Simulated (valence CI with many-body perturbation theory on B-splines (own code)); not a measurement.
# E1 transitions of Fr⁸⁰⁺

Computed by valence CI with perturbative core correlation (CI+MBPT): five valence electrons over a frozen Dirac-Fock core [He], radial functions for each j: 11 s, 11 p, 10 d, 8 f, 5 g, 2 h, with the one-electron correlation potential Σ1, the two-electron term Σ2, the three-electron term Σ3, Breit, model QED; selected CI, second order for the rest, scaled by the run's own slope (own B-spline code, finite nucleus).

The last digits are not significant, and no measured levels were compared; by estimate large intervals hold to a few tenths of a per cent, small ones and those within an open d or f shell to about a per cent. Among the levels kept, up to 7900 cm⁻¹ of a level comes from second order outside the variational space, and about a tenth of that is noise between levels of different J, which matters for small intervals.

Lines 101 to 150 of 600 in falling wavelength, among levels below 20242 eV, chosen from the strongest by gf and those to the six lowest levels. Wavelengths and rates use the calculated energies. Electric multipoles are in the length gauge, E1 and E2 with the static RPA response of the core. Weak lines are less certain than strong ones. Lines between different terms over intervals too small for the method are left out, as are lines whose strength nearly cancels. The highest levels of a list are the least certain.

Levels are named by their leading jj configuration (3d3/2^4 stands for four electrons in 3d with j = 3/2), which in mixed levels can hold well under half, so a name can repeat and another be missing. Letters in brackets count levels of one name in rising energy.

```csv
λ vac (nm),Upper,Lower,A (s⁻¹),S (a.u.) with core polarisation,S without
1.225,(2s 2p1/2^2 2p3/2 3d3/2) J=7/2,(2s 2p1/2^2 2p3/2 3p1/2) J=5/2,5.01e+12,3.64e-02,3.64e-02
1.223,(2s 2p1/2^2 2p3/2 3p3/2) J=5/2 [b],(2s 2p1/2^2 2p3/2 3s) J=3/2 [b],6.72e+12,3.64e-02,3.64e-02
1.223,(2s 2p1/2 2p3/2^2 3d3/2) J=5/2 [c],(2s 2p1/2 2p3/2^2 3p1/2) J=3/2 [b],3.77e+12,2.04e-02,2.04e-02
1.222,(2s 2p1/2 2p3/2^2 3p3/2) J=5/2 [c],(2s 2p1/2 2p3/2^2 3s) J=3/2 [b],2.06e+12,1.11e-02,1.11e-02
1.222,(2s^2 2p3/2^2 3d3/2) J=1/2,(2s^2 2p3/2^2 3p1/2) J=3/2,5.08e+12,9.16e-03,9.16e-03
1.222,(2s 2p1/2 2p3/2^2 3d3/2) J=7/2 [a],(2s 2p1/2 2p3/2^2 3p1/2) J=5/2 [a],4.65e+12,3.35e-02,3.35e-02
1.221,(2s 2p1/2 2p3/2^2 3d3/2) J=9/2,(2s 2p1/2 2p3/2^2 3p1/2) J=7/2,5.06e+12,4.55e-02,4.55e-02
1.221,(2s 2p1/2 2p3/2^2 3d3/2) J=1/2 [b],(2s 2p1/2 2p3/2^2 3p1/2) J=1/2 [b],3.98e+12,7.16e-03,7.16e-03
1.221,(2s^2 2p1/2 2p3/2 3d3/2) J=7/2,(2s^2 2p1/2 2p3/2 3p1/2) J=5/2,5.09e+12,3.66e-02,3.66e-02
1.221,(2s 2p1/2 2p3/2^2 3d3/2) J=3/2 [a],(2s 2p1/2 2p3/2^2 3p1/2) J=3/2 [a],4.11e+12,1.48e-02,1.48e-02
1.221,(2p1/2^2 2p3/2^2 3p3/2) J=7/2,(2p1/2^2 2p3/2^2 3s) J=5/2,7.12e+12,5.11e-02,5.11e-02
1.220,(2s 2p1/2 2p3/2^2 3p3/2) J=1/2 [b],(2s 2p1/2 2p3/2^2 3s) J=1/2 [b],2.85e+12,5.11e-03,5.11e-03
1.220,(2s 2p1/2 2p3/2^2 3d3/2) J=3/2 [d],(2s 2p1/2 2p3/2^2 3p1/2) J=3/2 [b],2.12e+12,7.62e-03,7.62e-03
1.220,(2p1/2^2 2p3/2^2 3p3/2) J=5/2,(2p1/2^2 2p3/2^2 3s) J=5/2,3.73e+12,2.01e-02,2.01e-02
1.220,(2s^2 2p1/2 2p3/2 3d3/2) J=3/2 [a],(2s^2 2p1/2 2p3/2 3p1/2) J=1/2,2.83e+12,1.01e-02,1.02e-02
1.220,(2s 2p1/2^2 2p3/2 3d3/2) J=1/2 [a],(2s 2p1/2^2 2p3/2 3p1/2) J=3/2 [a],5.29e+12,9.48e-03,9.48e-03
1.219,(2s 2p1/2 2p3/2^2 3d3/2) J=1/2 [a],(2s 2p1/2 2p3/2^2 3p1/2) J=3/2 [a],5.25e+12,9.39e-03,9.39e-03
1.219,(2s^2 2p1/2 2p3/2 3p3/2) J=1/2 [a],(2s^2 2p1/2 2p3/2 3s) J=1/2,4.86e+12,8.70e-03,8.70e-03
1.219,(2s 2p1/2 2p3/2^2 3p3/2) J=5/2 [d],(2s 2p1/2 2p3/2^2 3s) J=5/2 [c],1.70e+12,9.14e-03,9.14e-03
1.218,(2s 2p1/2 2p3/2^2 3p3/2) J=3/2 [d],(2s 2p1/2 2p3/2^2 3s) J=3/2 [d],2.18e+12,7.77e-03,7.77e-03
1.217,(2s 2p1/2 2p3/2^2 3d3/2) J=3/2 [d],(2s 2p1/2 2p3/2^2 3p1/2) J=1/2 [b],2.23e+12,7.95e-03,7.95e-03
1.217,(2s 2p1/2 2p3/2^2 3d3/2) J=5/2 [d],(2s 2p1/2 2p3/2^2 3p1/2) J=3/2 [c],4.53e+12,2.42e-02,2.42e-02
1.216,(2s 2p1/2 2p3/2^2 3p3/2) J=3/2 [b],(2s 2p1/2 2p3/2^2 3s) J=5/2 [b],4.86e+12,1.73e-02,1.73e-02
1.216,(2s 2p1/2 2p3/2^2 3d3/2) J=5/2 [a],(2s 2p1/2 2p3/2^2 3p1/2) J=3/2 [a],2.31e+12,1.23e-02,1.23e-02
1.214,(2s^2 2p1/2 2p3/2 3p3/2) J=7/2,(2s^2 2p1/2 2p3/2 3s) J=5/2,7.56e+12,5.35e-02,5.35e-02
1.214,(2s 2p1/2^2 2p3/2 3d3/2) J=1/2 [b],(2s 2p1/2^2 2p3/2 3p1/2) J=1/2,4.57e+12,8.07e-03,8.07e-03
1.213,(2s^2 2p3/2^2 3p3/2) J=7/2,(2s^2 2p3/2^2 3s) J=5/2,7.71e+12,5.44e-02,5.44e-02
1.213,(2s^2 2p1/2 2p3/2 3p3/2) J=3/2 [a],(2s^2 2p1/2 2p3/2 3s) J=1/2,2.06e+12,7.27e-03,7.27e-03
1.213,(2s^2 2p3/2^2 3p3/2) J=5/2,(2s^2 2p3/2^2 3s) J=5/2,4.05e+12,2.14e-02,2.14e-02
1.213,(2s 2p1/2 2p3/2^2 3p3/2) J=7/2 [a],(2s 2p1/2 2p3/2^2 3s) J=5/2 [a],7.22e+12,5.09e-02,5.09e-02
1.210,(2s^2 2p1/2 2p3/2 3p3/2) J=5/2 [a],(2s^2 2p1/2 2p3/2 3s) J=3/2 [a],7.56e+12,3.97e-02,3.97e-02
1.209,(2s^2 2p1/2 2p3/2 3d3/2) J=1/2 [a],(2s^2 2p1/2 2p3/2 3p1/2) J=1/2,4.64e+12,8.09e-03,8.09e-03
1.208,(2s 2p1/2^2 2p3/2 3p3/2) J=5/2 [a],(2s 2p1/2^2 2p3/2 3s) J=3/2 [a],3.06e+12,1.60e-02,1.60e-02
1.207,(2s 2p1/2 2p3/2^2 3p3/2) J=5/2 [d],(2s 2p1/2 2p3/2^2 3s) J=3/2 [c],4.93e+12,2.57e-02,2.57e-02
1.207,(2s 2p1/2 2p3/2^2 3p3/2) J=3/2 [d],(2s 2p1/2 2p3/2^2 3s) J=1/2 [b],3.14e+12,1.09e-02,1.09e-02
1.206,(2s 2p1/2 2p3/2^2 3d3/2) J=7/2 [b],(2s 2p1/2 2p3/2^2 3p1/2) J=7/2,2.87e+12,1.98e-02,1.98e-02
1.205,(2s 2p1/2 2p3/2^2 3p3/2) J=9/2,(2s 2p1/2 2p3/2^2 3s) J=7/2,6.37e+12,5.50e-02,5.50e-02
1.205,(2s 2p1/2 2p3/2^2 3p3/2) J=3/2 [c],(2s 2p1/2 2p3/2^2 3s) J=1/2 [a],7.06e+12,2.44e-02,2.44e-02
1.205,(2s 2p1/2 2p3/2^2 3p3/2) J=5/2 [a],(2s 2p1/2 2p3/2^2 3s) J=5/2 [a],4.17e+12,2.16e-02,2.16e-02
1.204,(2s 2p1/2^2 2p3/2 3p3/2) J=7/2,(2s 2p1/2^2 2p3/2 3s) J=5/2,7.01e+12,4.83e-02,4.83e-02
1.204,(2s 2p1/2 2p3/2^2 3p3/2) J=7/2 [b],(2s 2p1/2 2p3/2^2 3s) J=7/2,4.12e+12,2.84e-02,2.84e-02
1.202,(2s 2p1/2 2p3/2^2 3p3/2) J=5/2 [e],(2s 2p1/2 2p3/2^2 3s) J=5/2 [c],1.29e+12,6.62e-03,6.62e-03
1.201,(2s 2p1/2^2 2p3/2 3p3/2) J=1/2 [a],(2s 2p1/2^2 2p3/2 3s) J=3/2 [a],6.52e+12,1.12e-02,1.12e-02
1.201,(2s 2p1/2 2p3/2^2 3p3/2) J=3/2 [e],(2s 2p1/2 2p3/2^2 3s) J=3/2 [d],1.60e+12,5.48e-03,5.48e-03
1.200,(2s^2 2p1/2 2p3/2 3d3/2) J=5/2 [b],(2s^2 2p1/2 2p3/2 3p1/2) J=5/2,1.81e+12,9.24e-03,9.24e-03
1.199,(2s 2p1/2 2p3/2^2 3d3/2) J=5/2 [b],(2s 2p1/2 2p3/2^2 3p1/2) J=7/2,1.33e+12,6.81e-03,6.81e-03
1.199,(2s 2p1/2 2p3/2^2 3p3/2) J=3/2 [a],(2s 2p1/2 2p3/2^2 3s) J=3/2 [a],4.04e+12,1.37e-02,1.37e-02
1.198,(2s 2p1/2 2p3/2^2 3d3/2) J=3/2 [e],(2s 2p1/2 2p3/2^2 3p1/2) J=3/2 [c],1.38e+12,4.68e-03,4.68e-03
1.198,(2s^2 2p3/2^2 3p3/2) J=3/2 [b],(2s^2 2p3/2^2 3s) J=1/2,6.96e+12,2.36e-02,2.36e-02
1.197,(2s 2p1/2 2p3/2^2 3d3/2) J=5/2 [e],(2s 2p1/2 2p3/2^2 3p1/2) J=5/2 [c],1.97e+12,1.00e-02,1.00e-02
```

Timing: the run behind this took 2.3 min of wall time on one thread of Arm Neoverse V1. The host was shared with other jobs, which can slow a run.
